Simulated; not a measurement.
Geometry optimisation, RKS PBE-D4/6-31G*.

Input:

```yaml
crystal:
  periodic: [false, false, false]
  atoms:
    - { symbol: B, position_ang: [-0.283852, 1.611347, -0.615582] }
    - { symbol: "N", position_ang: [0.675332, -1.066128, -0.410553] }
    - { symbol: C, position_ang: [-0.261264, -1.522089, 0.618152] }
    - { symbol: F, position_ang: [-0.294306, 1.468402, -1.938968] }
    - { symbol: F, position_ang: [-1.422502, 1.482557, 0.077394] }
    - { symbol: H, position_ang: [1.194152, -0.231235, -0.127636] }
    - { symbol: O, position_ang: [0.932668, 2.021738, 0.018665] }
    - { symbol: H, position_ang: [0.209994, -0.862596, -1.298961] }
    - { symbol: H, position_ang: [0.309621, -1.842663, 1.508214] }
    - { symbol: H, position_ang: [-1.027985, -0.788358, 0.949887] }
    - { symbol: H, position_ang: [-0.795662, -2.413657, 0.245046] }
    - { symbol: H, position_ang: [0.763606, 2.142683, 0.974341] }
basis:
  gaussian: { orbitals: "6-31G*" }
hamiltonian:
  xc: pbe
  dispersion: d4
relax:
  f_tol: 0.03
  max_steps: 50
```

Run as:

```bash
$ dft run input.yaml --threads 2 --pin off --max-ram 3072MiB --backend cpu --events-out ev --progress --plain --runs-dir out
```

Q: Where does it end, and by what steps?

A: It converged. After 8 steps the energy has fallen by 0.091 eV; H6 moved furthest, 0.20 Å.

| step | energy less start (eV) | largest force component (eV/Å) | accepted |
| --- | --- | --- | --- |
| 0 | 0.0000 | 1.744 | yes |
| 1 | -0.0649 | 1.053 | yes |
| 2 | -0.0839 | 0.343 | yes |
| 3 | -0.0873 | 0.209 | yes |
| 4 | -0.0896 | 0.145 | yes |
| 5 | -0.0904 | 0.055 | yes |
| 6 | -0.0909 | 0.033 | yes |
| 7 | -0.0911 | 0.031 | yes |
| 8 | -0.0911 | 0.017 | yes |

```xyz
12
Properties=species:S:1:pos:R:3
B -0.296 1.697 -0.588
N 0.719 -1.185 -0.421
C -0.263 -1.564 0.602
F -0.329 1.454 -1.900
F -1.428 1.554 0.122
H 1.294 -0.398 -0.104
O 0.866 2.129 -0.017
H 0.252 -0.873 -1.279
H 0.274 -1.907 1.503
H -0.983 -0.776 0.913
H -0.850 -2.422 0.233
H 0.744 2.291 0.938
```

Whether the end is a true minimum wasn't checked by a vibrational analysis.

Run time: 23 s on 2 threads of Intel(R) Xeon(R) Platinum 8259CL CPU @ 2.50GHz (Skylake/Cascade Lake), with other jobs on the host, peak memory 0.2 GiB.
